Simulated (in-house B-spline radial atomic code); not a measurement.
Radial electron density of Pd VI (Pd5+), [Kr] 4d5. Computed with a radial B-spline atomic code at the basis-set limit: scalar-relativistic (X2C) wB97X, spin-polarised, spherical fractional occupations, Fermi nucleus of rms radius 4.5318 fm.

One-electron X2C: radii and densities carry no picture-change correction, so inner-shell <1/r> comes out high (for 1s by about 2 % at Z = 33, 5 % at 54, 10 % at 75, 30 % at 118) and <r> low.

Columns: r (bohr), 4πr²n(r) (electrons per bohr), bar.

```
0.000949    1.498 #
 0.00115    2.052 #
  0.0014    2.822 ##
  0.0017    3.848 ##
 0.00207    5.243 ###
 0.00252    7.095 ####
 0.00306    9.487 ######
 0.00372    12.58 #######
 0.00452    16.48 ##########
 0.00549    21.26 #############
 0.00667    26.96 ################
 0.00811    33.48 ####################
 0.00986    40.48 ########################
   0.012    47.44 ############################
  0.0146    53.49 ################################
  0.0177    57.62 ##################################
  0.0215    59.16 ###################################
  0.0261    57.83 ##################################
  0.0318    54.34 ################################
  0.0386    50.91 ##############################
  0.0469    50.23 ##############################
  0.0571    54.47 ################################
  0.0693    62.83 #####################################
  0.0843     71.3 ##########################################
   0.102    73.85 ############################################
   0.125    67.25 ########################################
   0.151    56.26 ##################################
   0.184    48.82 #############################
   0.224    51.07 ##############################
   0.272    57.62 ##################################
    0.33    57.17 ##################################
   0.401    44.75 ###########################
   0.488    27.62 ################
   0.593    17.13 ##########
   0.721    15.52 #########
   0.876     16.4 ##########
    1.06    14.26 ########
    1.29    9.209 #####
    1.57    4.409 ###
    1.91    1.554 #
    2.32   0.3898 
    2.82  0.06925 
    3.43 0.008072 
    4.17 0.0005219
```

On this grid the curve has 4 maxima, near 0.0215, 0.102, 0.272, 0.876 bohr.

The 4p down radial function P(r) = rR(r), positive near the nucleus:

| r (bohr) | P |
| --- | --- |
| 0.0014 | 0.001521 |
| 0.00207 | 0.002961 |
| 0.00306 | 0.005812 |
| 0.00452 | 0.01142 |
| 0.00667 | 0.02227 |
| 0.00986 | 0.04294 |
| 0.0146 | 0.08069 |
| 0.0215 | 0.1434 |
| 0.0318 | 0.2377 |
| 0.0469 | 0.347 |
| 0.0693 | 0.4093 |
| 0.102 | 0.3039 |
| 0.151 | -0.06434 |
| 0.224 | -0.5239 |
| 0.33 | -0.5478 |
| 0.488 | 0.1611 |
| 0.721 | 0.9958 |
| 1.06 | 1.067 |
| 1.57 | 0.5182 |
| 2.32 | 0.1079 |
| 3.43 | 0.006928 |

Cost: the calculation behind this took 1.3 s (wall time) on one thread (processor not recorded).
